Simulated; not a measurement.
Question: Spin polarisation of the 6p1 shell in Po3+. Start: [Hg] 6p(up 0.5, down 0.5); electrons of 6p are moved from spin down to spin up, other shells keep equal spins. Calculated with a radial shooting solver on a logarithmic mesh with Libxc functionals: non-relativistic Kohn-Sham, r2SCAN, spin-polarised, spherical densities, point nucleus; meta-GGA in the generalised Kohn-Sham scheme. Estimate the energy gained and the exchange splitting at a moment of 1 Bohr magnetons.

Answer: At moment 1 the spin-polarisation energy is -0.367 eV and the 6p exchange splitting 1.533 eV, that is 1.533 eV per Bohr magneton; E = -I m^2/4 would give I = 1.467 eV.

Two timed runs behind this took 0.22 s of wall time each, on one thread (processor not recorded).
